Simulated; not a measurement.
Values are calculated unless marked as measured or tabulated.
Q: These are the eigenvalues of the occupied orbitals of an atom or ion with whole-number occupations (hartree). Level of theory: Dirac Kohn-Sham, LDA (Slater exchange, Perdew-Zunger correlation), spin-unpolarised, spherical densities, point nucleus (a radial shooting solver on a logarithmic mesh with Libxc functionals).

| orbital | eigenvalue |
|---|---|
| 1s1/2 | -6094.260 |
| 2s1/2 | -1206.336 |
| 2p1/2 | -1167.231 |
| 2p3/2 | -873.6794 |
| 3s1/2 | -318.0441 |
| 3p1/2 | -300.5297 |
| 3p3/2 | -230.4230 |
| 3d3/2 | -204.7969 |
| 3d5/2 | -192.0585 |
| 4s1/2 | -88.00533 |
| 4p1/2 | -79.86025 |
| 4p3/2 | -60.32857 |
| 4d3/2 | -48.09245 |
| 4d5/2 | -44.77687 |
| 4f5/2 | -28.65122 |
| 4f7/2 | -27.69956 |
| 5s1/2 | -21.70192 |
| 5p1/2 | -18.23497 |
| 5p3/2 | -12.87824 |
| 5d3/2 | -7.96481 |
| 5d5/2 | -7.19012 |
| 6s1/2 | -3.77004 |
| 6p1/2 | -2.64783 |
| 6p3/2 | -1.69557 |
| 5f5/2 | -1.59438 |
| 5f7/2 | -1.45698 |
| 7s1/2 | -0.55102 |
| 6d3/2 | -0.52105 |
| 6d5/2 | -0.45659 |

Which element is it, and in what charge state? The configuration may be excited. Open shells, if any, are shared by 2j + 1.

A: Z = 106, seaborgium, charge +1: Sg+ in [Hg] 5f14 6p5 6d4 7s2. The list shows which subshells hold electrons but not how many an open one holds; the 1s level, -6094.3 hartree, gives Z - s = 110.4 by -(Z - s)^2/2, which with screening and relativity narrows Z to a few neighbours, and the depths of the outer levels then fix element, charge and occupations together.

The run behind this took 0.2 s of wall time on one thread (processor not recorded).
